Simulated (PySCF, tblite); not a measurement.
Isomers of C6H11NOSi. Level: GFN2-xTB in tblite, geometry and Hessian alike; calculated harmonic values, unscaled, isolated species. The method is semi-empirical: single wavenumbers can be off by several per cent or more. Modes of hydrogen on silicon can be 10 to 20 % off. One conformer each.

Electronic energies: PBE0/pcSseg-1 single points on the GFN2-xTB geometries (PySCF, gas phase).

| SMILES | electronic energy, lowest = 0 (kJ/mol) |
| --- | --- |
| CCNC(=O)C1=CC[SiH2]1 | 64.1 |
| [SiH3]CCCc1ncco1 | 49.5 |
| CC(=O)N[C@@H]1C=CC[SiH2]1 | 0.0 |

Task: How do GFN2-xTB zero-point energies change the relative energies?

Result: 
```csv
SMILES,ZPE (kJ/mol),of it from modes above 1550 cm⁻¹,electronic (kJ/mol),"with ZPE, lowest = 0 (kJ/mol)",lowest mode (cm⁻¹),rings
CC(=O)N[C@@H]1C=CC[SiH2]1,409.8,211.7,0.0,0.0,44,1
[SiH3]CCCc1ncco1,405.9,195.2,49.5,45.6,10i,1
CCNC(=O)C1=CC[SiH2]1,406.8,211.7,64.1,61.2,26,1
```

The zero-point energies span 3.9 kJ/mol, from `[SiH3]CCCc1ncco1` to `CC(=O)N[C@@H]1C=CC[SiH2]1`. Slightly imaginary modes are left out of the zero-point energy: `[SiH3]CCCc1ncco1` 9.6i cm⁻¹. The order is unchanged.

Task: And how do the electronic energies of GFN2-xTB itself compare?

Result: `CC(=O)N[C@@H]1C=CC[SiH2]1` 32.4; `[SiH3]CCCc1ncco1` 0.0; `CCNC(=O)C1=CC[SiH2]1` 125.1 kJ/mol, lowest = 0. Against the energies above, taken from the same isomer `CC(=O)N[C@@H]1C=CC[SiH2]1`, the largest difference is 81.9 kJ/mol.

Wall time of the runs with 20 atoms in the input: PBE0/pcSseg-1 NMR shielding in PySCF (3 runs), 23 to 52 s each. They ran on one thread of various AMD EPYC and Arm Neoverse processors. The hosts were shared with other jobs, which can slow a run.
